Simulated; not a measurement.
Consider the ligand exchange at the Si–C bond: `FC([SiH3])[SiH2][SiH3]` + CH₃SH → `CS[SiH3]` + `FC[SiH2][SiH3]`.

Gas-phase electronic energies from the program, PBE0-D4/def2-TZVP geometries. CCSD(T)/CBS is the MP2 limit (def2-TZVPP, def2-QZVPP) plus CCSD(T) − MP2 in def2-TZVPP, frozen cores. This one scheme is used for every species. Functionals use def2-TZVPP. One conformer a species, not always the lowest.

`FC([SiH3])[SiH2][SiH3]`:

```xyz
14

F     1.705    1.155    0.576
C     1.153    0.500   -0.541
Si    1.548   -1.348   -0.421
Si   -0.697    0.933   -0.649
Si   -1.855    0.282    1.278
H     1.649    0.905   -1.434
H     0.904   -1.922    0.788
H     3.017   -1.549   -0.344
H     1.011   -2.015   -1.636
H    -0.839    2.400   -0.856
H    -1.244    0.231   -1.844
H    -3.264    0.753    1.184
H    -1.229    0.875    2.488
H    -1.858   -1.199    1.412
```

CH₃SH:

Z-matrix (Å, degrees):
```
C
S 1 1.806
H 1 1.089 2 111.5
H 1 1.089 2 111.5 3 -123.8
H 1 1.090 2 106.2 3 118.1
H 2 1.342 1 97.1 3 61.9
```

`CS[SiH3]`:

```xyz
9

C    -0.769   -1.233    0.459
S     0.992   -0.820    0.292
Si    0.806    1.167   -0.435
H    -1.261   -0.571    1.172
H    -0.818   -2.255    0.834
H    -1.276   -1.186   -0.505
H     2.186    1.672   -0.631
H     0.078    2.027    0.537
H     0.061    1.199   -1.723
```

`FC[SiH2][SiH3]`:

Cartesian coordinates in Å:
```
F 1.990 -0.757 -0.758
C 0.695 -1.136 -1.100
Si -0.516 -0.669 0.290
Si -0.316 1.600 0.818
H 0.695 -2.215 -1.286
H 0.429 -0.633 -2.036
H -1.889 -0.974 -0.207
H -0.250 -1.512 1.487
H -1.363 1.987 1.803
H 1.020 1.889 1.400
H -0.495 2.420 -0.411
```

```csv
level,ΔE (kcal/mol)
r2SCAN-D4,-16.6
PBE0,-17.2
SCS-MP2/def2-TZVPP,-16.7
HF/CBS(def2),-18.3
```

What does CCSD(T)/CBS give? (An estimate is asked.)

Computed: -16.2 kcal/mol. The listed levels differ from it by -0.4, -1.0, -0.5, -2.1 kcal/mol.

Largest T1 diagnostic among the species: 0.013.

The D4 term adds +1.2 kcal/mol with B3LYP and +0.7 kcal/mol with PBE0; it sums over pairs of atoms, weighted by their polarisabilities, and B3LYP, whose exchange is more repulsive, gets the larger term. In def2-TZVPP, CCSD(T) changes the Hartree–Fock value by +2.5 kcal/mol (the triples alone add +0.2 kcal/mol) and MP2 changes it by +1.3 kcal/mol.

B3LYP here is the variant with VWN-RPA as its local correlation; programs differ in this.

CCSD(T)/CBS has its own doubt, a few kJ/mol and more with outer-core shells, so smaller differences from it don't rank the levels.

Wall-clock times of runs on species here (6 to 14 atoms): PBE0-D4/def2-TZVPP single point (4 runs), 0.35 to 2.1 s each on 2 to 4 threads, plus one NVIDIA H100 GPU for one of the runs; MP2/def2-QZVPP single point (3 runs), 3.9 to 15 s each on 2 to 4 threads, plus one NVIDIA H100 GPU for one of the runs; PBE0-D4/def2-TZVP relaxation (4 runs), 2.7 to 30 s each on 2 to 4 threads, plus one NVIDIA H100 GPU for one of the runs; PBE0-D4/def2-TZVP vibrational analysis (2 runs), 7.5 to 39 s each on 4 threads. They ran on various AMD EPYC, Arm Neoverse and Intel Xeon processors. The hosts and some GPUs were shared with other jobs. The program was a development build.
